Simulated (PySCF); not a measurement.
Species: PdCp(CN)(PH3), C₆H₈NPPd (singlet state).
SMILES: `N#[C][Pd+]1234(<-[PH3])<-[cH]5[cH]->1[cH]->2[cH-]->3[cH]->45`

The closed-shell ground state was solved at several levels (PySCF, density fitting, gas phase). Isolated species at its PBE0-D3(BJ)/def2-SVP geometry, gas phase. Atoms past krypton carry effective core potentials; spin–orbit coupling is left out.

```csv
level,basis functions,total energy (Eh),HOMO (eV),LUMO (eV),gap (eV),dipole (D)
CAM-B3LYP/def2-SVPD,262,-756.9165,-7.39,-1.10,6.29,6.77
KT2/pcSseg-1 (def2-TZVP on Pd),223,-766.1424,-5.16,-3.06,2.10,6.44
```

Question: Estimate the row for PBE0/pcSseg-1 (def2-TZVP on Pd), a basis of 223 functions; the other rows only guide the guess.

Answer: Total energy -756.9231 Eh, HOMO -6.15 eV, LUMO -2.12 eV, gap 4.03 eV, dipole 6.66 D.

Question: Over all these levels, which gives the widest orbital gap and which the narrowest?

Answer: CAM-B3LYP/def2-SVPD (range-separated hybrid) has the widest, 6.29 eV, and KT2/pcSseg-1 (def2-TZVP on Pd) (GGA) the narrowest, 2.10 eV. Functional and basis both differ between the two, so the spread mixes both effects.

Question: How far do the dipole and the HOMO energy spread over the levels?

Answer: The dipole runs from 6.44 to 6.77 D (mean 6.62 D) and the HOMO from -7.39 to -5.16 eV.

Wall-clock times with 17 atoms in the input: PBE0/pcSseg-1 Pd:def2-TZVP NMR shielding, 64 s; KT2/pcSseg-1 Pd:def2-TZVP NMR shielding, 75 s; TDDFT CAM-B3LYP/def2-SVPD, 2.4 min. They ran on one thread of Arm Neoverse V1. The times give a sense of scale, and aren't a controlled comparison. The hosts were shared with other jobs, which can slow a run.
